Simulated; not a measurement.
Species: (HSiO1.5)12 cage, 6-membered prism (charge 0, multiplicity 1).

All values below come from an electronic-structure code with PBE-D3(BJ)/def2-SVP. No frequencies were computed at this level.

Input:
```yaml
crystal:
  periodic: [false, false, false]
  atoms:
    - { symbol: Si, position_ang: [3.155002, 0.116137, 1.56102] }
    - { symbol: Si, position_ang: [1.687982, 2.793899, 1.485337] }
    - { symbol: Si, position_ang: [-1.341006, 2.312555, 1.553604] }
    - { symbol: Si, position_ang: [-3.155474, -0.115786, 1.562022] }
    - { symbol: Si, position_ang: [-1.687432, -2.794452, 1.485459] }
    - { symbol: Si, position_ang: [1.341409, -2.311736, 1.552751] }
    - { symbol: Si, position_ang: [3.34525, 0.030464, -1.50695] }
    - { symbol: Si, position_ang: [1.600798, 2.561804, -1.571708] }
    - { symbol: Si, position_ang: [-1.371706, 2.338674, -1.51829] }
    - { symbol: Si, position_ang: [-3.345132, -0.030921, -1.506262] }
    - { symbol: Si, position_ang: [-1.600481, -2.562027, -1.571458] }
    - { symbol: Si, position_ang: [1.371006, -2.338837, -1.518785] }
    - { symbol: O, position_ang: [2.754931, 1.647069, 1.86802] }
    - { symbol: O, position_ang: [1.886363, -0.831222, 1.868235] }
    - { symbol: O, position_ang: [3.718084, -0.079486, 0.060977] }
    - { symbol: O, position_ang: [0.216432, 2.336456, 1.955323] }
    - { symbol: O, position_ang: [1.735121, 3.174479, -0.08403] }
    - { symbol: O, position_ang: [-1.889974, 0.83433, 1.873101] }
    - { symbol: O, position_ang: [-1.593081, 2.759788, 0.023475] }
    - { symbol: O, position_ang: [-2.753327, -1.646416, 1.867191] }
    - { symbol: O, position_ang: [-3.717662, 0.079954, 0.061575] }
    - { symbol: O, position_ang: [-0.215478, -2.33895, 1.956253] }
    - { symbol: O, position_ang: [-1.734352, -3.174952, -0.083915] }
    - { symbol: O, position_ang: [1.592437, -2.760487, 0.022726] }
    - { symbol: O, position_ang: [2.742308, 1.47432, -1.896123] }
    - { symbol: O, position_ang: [2.338279, -1.137568, -1.972625] }
    - { symbol: O, position_ang: [0.149131, 1.904722, -1.827343] }
    - { symbol: O, position_ang: [-2.338056, 1.136922, -1.972398] }
    - { symbol: O, position_ang: [-2.742124, -1.474651, -1.895728] }
    - { symbol: O, position_ang: [-0.149425, -1.903374, -1.82801] }
    - { symbol: H, position_ang: [4.268456, -0.193665, 2.432228] }
    - { symbol: H, position_ang: [2.090865, 3.988038, 2.194744] }
    - { symbol: H, position_ang: [-2.044834, 3.312658, 2.333997] }
    - { symbol: H, position_ang: [-4.270602, 0.190796, 2.432364] }
    - { symbol: H, position_ang: [-2.091641, -3.988071, 2.194994] }
    - { symbol: H, position_ang: [2.048408, -3.309334, 2.333432] }
    - { symbol: H, position_ang: [4.587814, -0.113397, -2.23141] }
    - { symbol: H, position_ang: [1.846663, 3.679762, -2.458982] }
    - { symbol: H, position_ang: [-1.75883, 3.515713, -2.272219] }
    - { symbol: H, position_ang: [-4.587682, 0.11309, -2.230765] }
    - { symbol: H, position_ang: [-1.845609, -3.680317, -2.458564] }
    - { symbol: H, position_ang: [1.757168, -3.515861, -2.27325] }
basis:
  gaussian: { orbitals: def2-svp }
hamiltonian:
  xc: pbe
  dispersion: d3bj
relax:
  max_steps: 150
  f_tol: 0.02
scf:
  lower_state_search: "off"
```

Output:

```
[...]
Functional definition: PBE
these checks for a lower state are left out or cut short: stability, starts, cluster_reference, orbital_swaps, neighbouring_geometries, increment
5622 factors; their error is unknown
mean field evaluation 1: about -131397.2857 eV, gradient 2.1e2 eV
mean field evaluation 2: about -131212.6170 eV, gradient 3.8e2 eV
mean field evaluation 4: about -131472.3317 eV, gradient 1.8e1 eV
mean field evaluation 8: about -131472.9702 eV, gradient 2.5e-1 eV
mean field evaluation 16: about -131472.5627 eV, gradient 1.5e-3 eV
mean field -131472.56266226 eV, -4831.5275625345 hartree, gradient 1.8e-6 eV, S^2 0.000000; 0 other end points of the search recorded, 0 dependent functions left out
reference -131472.56274281 eV, -4831.5275654947 hartree; 162, 162 occupied and 366, 366 virtual orbitals, 5622 factors
relax step   1: F+E_penalty+E_count = -131474.88425357 eV  Δ(F+E_penalty+E_count) = +0.000e0 eV  max|allowed force component| = 1.546e0 eV/Å  Δτ_max = 0.0000 Å  (22 SCF iters, accepted)
these checks for a lower state are left out or cut short: stability, starts, cluster_reference, orbital_swaps, neighbouring_geometries, increment
5622 factors; their error is unknown
mean field evaluation 32: about -131474.2053 eV, gradient 2.3e-6 eV
mean field -131474.20532204 eV, -4831.5879291678 hartree, gradient 2.3e-6 eV, S^2 0.000000; 0 other end points of the search recorded, 0 dependent functions left out
reference -131474.20540366 eV, -4831.5879321674 hartree; 162, 162 occupied and 366, 366 virtual orbitals, 5622 factors
relax step   2: F+E_penalty+E_count = -131476.45248851 eV  Δ(F+E_penalty+E_count) = -1.568e0 eV  max|allowed force component| = 1.005e0 eV/Å  Δτ_max = 0.0881 Å  (19 SCF iters, accepted)
these checks for a lower state are left out or cut short: stability, starts, cluster_reference, orbital_swaps, neighbouring_geometries, increment
5622 factors; their error is unknown
mean field -131474.80290734 eV, -4831.6098900224 hartree, gradient 2.7e-6 eV, S^2 0.000000; 0 other end points of the search recorded, 0 dependent functions left out
reference -131474.80298999 eV, -4831.6098930600 hartree; 162, 162 occupied and 366, 366 virtual orbitals, 5622 factors
relax step   3: F+E_penalty+E_count = -131476.98408385 eV  Δ(F+E_penalty+E_count) = -5.316e-1 eV  max|allowed force component| = 2.140e-1 eV/Å  Δτ_max = 0.1088 Å  (19 SCF iters, accepted)
these checks for a lower state are left out or cut short: stability, starts, cluster_reference, orbital_swaps, neighbouring_geometries, increment
5622 factors; their error is unknown
mean field -131474.82026428 eV, -4831.6105278785 hartree, gradient 1.6e-6 eV, S^2 0.000000; 0 other end points of the search recorded, 0 dependent functions left out
reference -131474.82034720 eV, -4831.6105309255 hartree; 162, 162 occupied and 366, 366 virtual orbitals, 5622 factors
relax step   4: F+E_penalty+E_count = -131476.99860051 eV  Δ(F+E_penalty+E_count) = -1.452e-2 eV  max|allowed force component| = 2.401e-2 eV/Å  Δτ_max = 0.0470 Å  (20 SCF iters, accepted)
these checks for a lower state are left out or cut short: stability, starts, cluster_reference, orbital_swaps, neighbouring_geometries, increment
5622 factors; their error is unknown
mean field -131474.82269331 eV, -4831.6106171435 hartree, gradient 2.7e-6 eV, S^2 0.000000; 0 other end points of the search recorded, 0 dependent functions left out
reference -131474.82277635 eV, -4831.6106201953 hartree; 162, 162 occupied and 366, 366 virtual orbitals, 5622 factors
relax step   5: F+E_penalty+E_count = -131477.00001743 eV  Δ(F+E_penalty+E_count) = -1.417e-3 eV  max|allowed force component| = 4.182e-3 eV/Å  Δτ_max = 0.0366 Å  (19 SCF iters, accepted)
these checks for a lower state are left out or cut short: stability, starts, cluster_reference, orbital_swaps, neighbouring_geometries, increment
5622 factors; their error is unknown
mean field -131474.82708839 eV, -4831.6107786599 hartree, gradient 1.9e-6 eV, S^2 0.000000; 0 other end points of the search recorded, 0 dependent functions left out
reference -131474.82717160 eV, -4831.6107817179 hartree; 162, 162 occupied and 366, 366 virtual orbitals, 5622 factors
relax step   6: F+E_penalty+E_count = -131477.00131404 eV  Δ(F+E_penalty+E_count) = -1.297e-3 eV  max|allowed force component| = 3.528e-2 eV/Å  Δτ_max = 0.0970 Å  (19 SCF iters, accepted)
these checks for a lower state are left out or cut short: stability, starts, cluster_reference, orbital_swaps, neighbouring_geometries, increment
5622 factors; their error is unknown
mean field evaluation 64: about -131474.8267 eV, gradient 7.2e-4 eV
mean field -131474.82671378 eV, -4831.6107648932 hartree, gradient 1.5e-6 eV, S^2 0.000000; 0 other end points of the search recorded, 0 dependent functions left out
reference -131474.82679699 eV, -4831.6107679510 hartree; 162, 162 occupied and 366, 366 virtual orbitals, 5622 factors
relax step   7: F+E_penalty+E_count = -131477.00171409 eV  Δ(F+E_penalty+E_count) = -4.000e-4 eV  max|allowed force component| = 2.342e-2 eV/Å  Δτ_max = 0.0050 Å  (14 SCF iters, accepted)
these checks for a lower state are left out or cut short: stability, starts, cluster_reference, orbital_swaps, neighbouring_geometries, increment
5622 factors; their error is unknown
mean field -131474.82728874 eV, -4831.6107860224 hartree, gradient 2.1e-6 eV, S^2 0.000000; 0 other end points of the search recorded, 0 dependent functions left out
reference -131474.82737199 eV, -4831.6107890821 hartree; 162, 162 occupied and 366, 366 virtual orbitals, 5622 factors
relax step   8: F+E_penalty+E_count = -131477.00240274 eV  Δ(F+E_penalty+E_count) = -6.887e-4 eV  max|allowed force component| = 3.044e-3 eV/Å  Δτ_max = 0.0214 Å  (19 SCF iters, accepted)
these checks for a lower state are left out or cut short: stability, starts, cluster_reference, orbital_swaps, neighbouring_geometries, increment
5622 factors; their error is unknown
mean field -131474.82893214 eV, -4831.6108464165 hartree, gradient 2.7e-6 eV, S^2 0.000000; 0 other end points of the search recorded, 0 dependent functions left out
reference -131474.82901552 eV, -4831.6108494804 hartree; 162, 162 occupied and 366, 366 virtual orbitals, 5622 factors
relax step   9: F+E_penalty+E_count = -131477.00331368 eV  Δ(F+E_penalty+E_count) = -9.109e-4 eV  max|allowed force component| = 1.422e-2 eV/Å  Δτ_max = 0.0628 Å  (18 SCF iters, accepted)
these checks for a lower state are left out or cut short: stability, starts, cluster_reference, orbital_swaps, neighbouring_geometries, increment
5622 factors; their error is unknown
mean field -131474.82616931 eV, -4831.6107448842 hartree, gradient 2.7e-6 eV, S^2 0.000000; 0 other end points of the search recorded, 0 dependent functions left out
reference -131474.82625319 eV, -4831.6107479666 hartree; 162, 162 occupied and 366, 366 virtual orbitals, 5622 factors
relax step  10: F+E_penalty+E_count = -131476.99857455 eV  Δ(F+E_penalty+E_count) = +4.739e-3 eV  max|allowed force component| = 1.487e-1 eV/Å  Δτ_max = 0.1974 Å  (18 SCF iters, rejected (line search))
these checks for a lower state are left out or cut short: stability, starts, cluster_reference, orbital_swaps, neighbouring_geometries, increment
5622 factors; their error is unknown
mean field -131474.82927187 eV, -4831.6108589011 hartree, gradient 1.3e-6 eV, S^2 0.000000; 0 other end points of the search recorded, 0 dependent functions left out
reference -131474.82935544 eV, -4831.6108619724 hartree; 162, 162 occupied and 366, 366 virtual orbitals, 5622 factors
relax step  11: F+E_penalty+E_count = -131477.00337747 eV  Δ(F+E_penalty+E_count) = -6.379e-5 eV  max|allowed force component| = 5.294e-2 eV/Å  Δτ_max = 0.0790 Å  (19 SCF iters, accepted)
these checks for a lower state are left out or cut short: stability, starts, cluster_reference, orbital_swaps, neighbouring_geometries, increment
5622 factors; their error is unknown
mean field evaluation 96: about -131475.2474 eV, gradient 1.3e-1 eV
mean field -131474.82584790 eV, -4831.6107330727 hartree, gradient 1.4e-6 eV, S^2 0.000000; 0 other end points of the search recorded, 0 dependent functions left out
reference -131474.82593179 eV, -4831.6107361556 hartree; 162, 162 occupied and 366, 366 virtual orbitals, 5622 factors
relax step  12: F+E_penalty+E_count = -131476.99794058 eV  Δ(F+E_penalty+E_count) = +5.437e-3 eV  max|allowed force component| = 1.302e-1 eV/Å  Δτ_max = 0.0671 Å  (20 SCF iters, rejected (line search))
these checks for a lower state are left out or cut short: stability, starts, cluster_reference, orbital_swaps, neighbouring_geometries, increment
5622 factors; their error is unknown
mean field -131474.83004465 eV, -4831.6108873003 hartree, gradient 2.4e-6 eV, S^2 0.000000; 0 other end points of the search recorded, 0 dependent functions left out
reference -131474.83012828 eV, -4831.6108903736 hartree; 162, 162 occupied and 366, 366 virtual orbitals, 5622 factors
relax step  13: F+E_penalty+E_count = -131477.00431009 eV  Δ(F+E_penalty+E_count) = -9.326e-4 eV  max|allowed force component| = 1.917e-2 eV/Å  Δτ_max = 0.0156 Å  (20 SCF iters, accepted)
Total energy: -131477.00439372 eV, -4831.6907931547 hartree
Atom 0 at     3.100776     0.099264     1.628717 Å, force     0.001899    -0.000237     0.007201 eV/Å
Atom 1 at     1.752172     2.979172     1.527500 Å, force    -0.006587    -0.004518     0.015421 eV/Å
Atom 2 at    -1.422418     2.509473     1.568461 Å, force     0.008071    -0.007928     0.007813 eV/Å
Atom 3 at    -3.100445    -0.099157     1.629163 Å, force    -0.001654     0.000246     0.007253 eV/Å
Atom 4 at    -1.751865    -2.979181     1.527661 Å, force     0.006487     0.004499     0.015539 eV/Å
Atom 5 at     1.422542    -2.509595     1.568186 Å, force    -0.007912     0.007823     0.008005 eV/Å
Atom 6 at     3.452128     0.020491    -1.532440 Å, force     0.002693     0.000156    -0.002447 eV/Å
Atom 7 at     1.632824     2.635536    -1.633402 Å, force     0.001372     0.005776    -0.001241 eV/Å
Atom 8 at    -1.473704     2.501942    -1.560958 Å, force     0.002978    -0.000982    -0.005824 eV/Å
Atom 9 at    -3.452352    -0.020265    -1.531922 Å, force    -0.002740    -0.000107    -0.002507 eV/Å
Atom 10 at    -1.633080    -2.635610    -1.633294 Å, force    -0.001402    -0.005716    -0.001214 eV/Å
Atom 11 at     1.473435    -2.502029    -1.561297 Å, force    -0.003050     0.001061    -0.005629 eV/Å
Atom 12 at     2.640370     1.650000     1.970135 Å, force    -0.019174     0.007036    -0.010120 eV/Å
Atom 13 at     1.759586    -0.884978     1.714937 Å, force     0.006924    -0.011710    -0.004347 eV/Å
Atom 14 at     3.751684     0.003060     0.102209 Å, force    -0.008018     0.000335    -0.004795 eV/Å
Atom 15 at     0.166034     2.749342     1.952378 Å, force     0.014637    -0.001314    -0.008996 eV/Å
Atom 16 at     1.883406     3.245570    -0.107449 Å, force    -0.003786    -0.005566     0.000583 eV/Å
Atom 17 at    -1.758977     0.884750     1.715513 Å, force    -0.007351     0.011998    -0.004493 eV/Å
Atom 18 at    -1.735959     2.996936     0.007231 Å, force     0.000337     0.001420     0.003546 eV/Å
Atom 19 at    -2.640380    -1.650119     1.969968 Å, force     0.019167    -0.006978    -0.010038 eV/Å
Atom 20 at    -3.751557    -0.002218     0.102789 Å, force     0.007987    -0.000340    -0.004922 eV/Å
Atom 21 at    -0.165836    -2.748974     1.952788 Å, force    -0.014569     0.001237    -0.009158 eV/Å
Atom 22 at    -1.882773    -3.245815    -0.107267 Å, force     0.003694     0.005498     0.000568 eV/Å
Atom 23 at     1.735271    -2.997269     0.006878 Å, force    -0.000184    -0.001621     0.003346 eV/Å
Atom 24 at     2.729162     1.446113    -1.972252 Å, force    -0.004002    -0.006539     0.000483 eV/Å
Atom 25 at     2.472378    -1.247433    -1.956922 Å, force     0.005267     0.001951     0.006468 eV/Å
Atom 26 at     0.101664     1.987340    -1.719167 Å, force    -0.002783    -0.002131     0.000830 eV/Å
Atom 27 at    -2.472692     1.247520    -1.957148 Å, force    -0.005136    -0.001985     0.007041 eV/Å
Atom 28 at    -2.729515    -1.446059    -1.971317 Å, force     0.004058     0.006477     0.000242 eV/Å
Atom 29 at    -0.101921    -1.987547    -1.719939 Å, force     0.002707     0.002123     0.000881 eV/Å
Atom 30 at     4.139734    -0.310354     2.606132 Å, force    -0.001366     0.000555    -0.002073 eV/Å
Atom 31 at     2.285825     4.158824     2.247702 Å, force    -0.002198    -0.006441    -0.004986 eV/Å
Atom 32 at    -2.269707     3.315565     2.483927 Å, force     0.002990    -0.002801    -0.006044 eV/Å
Atom 33 at    -4.139176     0.310370     2.606865 Å, force     0.001440    -0.000532    -0.002148 eV/Å
Atom 34 at    -2.285454    -4.158826     2.247926 Å, force     0.002242     0.006445    -0.004984 eV/Å
Atom 35 at     2.270010    -3.315823     2.483369 Å, force    -0.003069     0.002822    -0.005984 eV/Å
Atom 36 at     4.740646    -0.094472    -2.254315 Å, force    -0.004411     0.000360     0.002574 eV/Å
Atom 37 at     1.811799     3.736319    -2.612469 Å, force     0.000463    -0.000549     0.002449 eV/Å
Atom 38 at    -1.754639     3.649058    -2.461252 Å, force     0.000083    -0.004477     0.003341 eV/Å
Atom 39 at    -4.741018     0.094449    -2.253577 Å, force     0.004431    -0.000323     0.002625 eV/Å
Atom 40 at    -1.812748    -3.736279    -2.612362 Å, force    -0.000460     0.000574     0.002454 eV/Å
Atom 41 at     1.754767    -3.648974    -2.461673 Å, force    -0.000073     0.004403     0.003286 eV/Å
Dipole moment:     0.000055    -0.000086    -0.001215 e Å
Checks for a lower state left out: stability, starts, cluster_reference, orbital_swaps, neighbouring_geometries, increment
```

Cost: about 23 core-minutes (a rough figure).
